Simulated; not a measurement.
Task: These are the eigenvalues of the occupied orbitals of an atom or ion with whole-number occupations (Ry). Method: scalar-relativistic Kohn-Sham, exchange-only LDA, spin-polarised, spherical densities, point nucleus; computed with a radial shooting solver on a logarithmic mesh with Libxc functionals.

| orbital | eigenvalue |
|---|---|
| 1s up | -6867.133 |
| 1s down | -6867.132 |
| 2s up | -1252.416 |
| 2s down | -1252.367 |
| 2p up | -1070.750 |
| 2p down | -1070.709 |
| 3s up | -315.6901 |
| 3s down | -315.6635 |
| 3p up | -263.9937 |
| 3p down | -263.9656 |
| 3d up | -212.9088 |
| 3d down | -212.8701 |
| 4s up | -85.15550 |
| 4s down | -85.10379 |
| 4p up | -68.20009 |
| 4p down | -68.14714 |
| 4d up | -49.10063 |
| 4d down | -49.03786 |
| 4f up | -28.10619 |
| 4f down | -28.03103 |
| 5s up | -27.49473 |
| 5s down | -27.19423 |
| 5p up | -22.37907 |
| 5p down | -22.03236 |
| 5d up | -16.39110 |

Which element is it, and in what charge state? The configuration may be excited. Open shells, if any, are filled with parallel spins first.

Result: Z = 84, polonium, charge +12: Po12+ in [Xe] 4f14 5d4. The list shows which subshells hold electrons but not how many an open one holds; the 1s level, -3433.6 hartree, gives Z - s = 82.9 by -(Z - s)^2/2, which with screening and relativity narrows Z to a few neighbours, and the depths of the outer levels then fix element, charge and occupations together.

Timing: the calculation behind this took 0.3 s (wall time) on one thread (processor not recorded).
